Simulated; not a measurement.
Reaction (formal exchange of groups at a B–N bond): `CB(N)F` + `BC=C` → `C=CBB(C)F` + NH₃

Program: an electronic-structure code. Geometries: PBE0-D4/def2-TZVP. ΔE: electronic, gas phase. CCSD(T)/CBS adds triple-zeta CCSD(T) − MP2 to the extrapolated MP2 energy (def2 sets, frozen cores). This one scheme is used for every species. DFT in def2-TZVPP. B3LYP here is the variant with VWN-RPA as its local correlation; programs differ in this. Each species was taken in one conformer, which may not be the lowest.

`CB(N)F`:

```xyz
9

C    -0.726    0.805   -0.496
B     0.014   -0.528   -0.136
N     1.014   -0.641    0.831
F    -0.326   -1.653   -0.796
H    -0.585    1.041   -1.555
H    -0.393    1.664    0.089
H    -1.804    0.690   -0.349
H     1.469   -1.514    1.037
H     1.338    0.137    1.376
```

`BC=C`:

```xyz
8

B     0.969   -0.125    0.834
C     0.166   -0.249   -0.467
C    -1.065    0.271   -0.559
H     0.473    0.447    1.764
H     2.070   -0.579    0.946
H     0.568   -0.757   -1.342
H    -1.512    0.787    0.286
H    -1.669    0.205   -1.461
```

`C=CBB(C)F`:

```xyz
13

C    -0.107   -0.455    2.721
C     0.400   -0.079    1.539
B    -0.166   -0.642    0.221
B     0.380   -0.243   -1.328
C    -0.215    0.906   -2.212
F     1.361   -0.972   -1.884
H     0.279   -0.091    3.670
H    -0.937   -1.153    2.769
H     1.233    0.623    1.554
H    -1.099   -1.396    0.337
H     0.560    1.400   -2.806
H    -0.911    0.447   -2.927
H    -0.778    1.657   -1.655
```

NH₃:

```xyz
4

N    -0.233    0.012   -0.158
H    -0.159    0.808    0.464
H    -0.212   -0.819    0.420
H     0.604    0.000   -0.727
```

```tsv
level	ΔE (kcal/mol)
B3LYP-D4	36.6
MP2/def2-QZVPP	37.5
```

(1) What does CCSD(T)/CBS give? (An estimate is asked.)

Largest T1 diagnostic among the species: 0.012.

Answers

(1) The program gave: +36.1 kcal/mol. The listed levels differ from it by 0.5, 1.4 kcal/mol.

In def2-TZVPP, CCSD(T) changes the Hartree–Fock value by −3.3 kcal/mol (the triples alone add −0.4 kcal/mol) and MP2 changes it by −2.1 kcal/mol. From PBE to PBE0 (25 % exact exchange), in def2-TZVPP and without D4, ΔE moves by +1.4 kcal/mol.

CCSD(T)/CBS has its own doubt, a few kJ/mol and more with outer-core shells, so smaller differences from it don't rank the levels.

Wall-clock times of runs on species here (4 to 13 atoms): PBE0-D4/def2-TZVPP single point (4 runs), 0.46 to 3.2 s each on 2 to 4 threads; B3LYP-D4/def2-TZVPP single point (4 runs), 0.83 to 5.5 s each on 2 to 4 threads; CCSD(T)/def2-TZVPP single point (4 runs), 1.6 s to 5 min each on 2 to 4 threads, plus one NVIDIA H100 GPU for one of the runs; PBE0-D4/def2-TZVP relaxation (4 runs), 2.4 to 29 s each on 2 to 4 threads; MP2/def2-QZVPP single point (3 runs), 13 to 36 s each on 2 to 4 threads; PBE0-D4/def2-TZVP vibrational analysis (3 runs), 7.5 to 92 s each on 2 threads. They ran on AMD EPYC 7R13 or Arm Neoverse V1 (where recorded). Some hosts and some GPUs were shared with other jobs. The program was a development build.
